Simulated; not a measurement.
Calculated with an electronic-structure code (gas phase, PBE0-D4/def2-TZVP geometries, no zero-point term in ΔE). CBS: MP2 limit from def2 TZ/QZ plus the TZ coupled-cluster correction, frozen cores. This one scheme is used for every species. DFT in def2-TZVPP. B3LYP here is the variant with VWN-RPA as its local correlation; programs differ in this. HSE06 is defined as in plane-wave codes. Scalar relativity is left out up to krypton. One conformer a species, not always the lowest.

Reaction (redistribution): `[BH2][Zn][SiH2][ZnH]` + `[SiH3]Cl` → `Cl[SiH2][ZnH]` + `[BH2][Zn][SiH3]`

```json
{"level": "PBE-D4", "ΔE (kJ/mol)": "16.1", "difference from CCSD(T)/CBS": "-2.1"}
{"level": "PBE0-D4", "ΔE (kJ/mol)": "16.0", "difference from CCSD(T)/CBS": "-2.2"}
{"level": "B3LYP-D4", "ΔE (kJ/mol)": "14.0", "difference from CCSD(T)/CBS": "-4.2"}
{"level": "r2SCANh-D4", "ΔE (kJ/mol)": "18.1", "difference from CCSD(T)/CBS": "-0.1"}
{"level": "r2SCAN0-D4", "ΔE (kJ/mol)": "17.9", "difference from CCSD(T)/CBS": "-0.3"}
{"level": "B2PLYP", "ΔE (kJ/mol)": "16.5", "difference from CCSD(T)/CBS": "-1.7"}
{"level": "PBE", "ΔE (kJ/mol)": "16.2", "difference from CCSD(T)/CBS": "-2.0"}
{"level": "revPBE", "ΔE (kJ/mol)": "15.4", "difference from CCSD(T)/CBS": "-2.8"}
{"level": "BLYP", "ΔE (kJ/mol)": "14.1", "difference from CCSD(T)/CBS": "-4.1"}
{"level": "HSE06", "ΔE (kJ/mol)": "16.2", "difference from CCSD(T)/CBS": "-2.0"}
{"level": "BHLYP", "ΔE (kJ/mol)": "13.8", "difference from CCSD(T)/CBS": "-4.4"}
{"level": "CCSD(T)/def2-SVP", "ΔE (kJ/mol)": "16.2", "difference from CCSD(T)/CBS": "-2.0"}
{"level": "MP2/def2-TZVPP", "ΔE (kJ/mol)": "21.2", "difference from CCSD(T)/CBS": "3.0"}
{"level": "CCSD(T)/def2-TZVPP", "ΔE (kJ/mol)": "18.0", "difference from CCSD(T)/CBS": "-0.2"}
{"level": "HF/CBS(def2)", "ΔE (kJ/mol)": "11.7", "difference from CCSD(T)/CBS": "-6.5"}
{"level": "CCSD/CBS(def2)", "ΔE (kJ/mol)": "16.4", "difference from CCSD(T)/CBS": "-1.8"}
{"level": "CCSD(T)/CBS", "ΔE (kJ/mol)": "18.2", "difference from CCSD(T)/CBS": "0"}
```

Largest T1 diagnostic among the species: 0.015.

In def2-TZVPP, CCSD(T) changes the Hartree–Fock value by +6.4 kJ/mol (the triples alone add +1.8 kJ/mol) and MP2 by +9.6 kJ/mol. Leaving LDA and LC-ωPBE aside and taking each functional with its dispersion term where it has one, the values, not all of them listed here, spread over 5.2 kJ/mol, from CAM-B3LYP-D4 to r2SCAN-D4.

Wall-clock times of runs on species here (5 to 9 atoms): CCSD(T)/def2-SVP single point, 0.91 s on 2 threads; CCSD(T)/def2-TZVPP single point, 2.6 s on 2 threads; r2SCAN0-D4/def2-TZVPP single point (4 runs), 2.4 to 6.5 s each on 2 threads, plus one NVIDIA H100 GPU for one of the runs; PBE0-D4/def2-TZVP vibrational analysis (4 runs), 13 s to 1.9 min each on 2 threads, plus one NVIDIA H100 GPU for one of the runs. They ran on various AMD EPYC and Arm Neoverse processors (where recorded). Some hosts and some GPUs were shared with other jobs. The program was a development build.
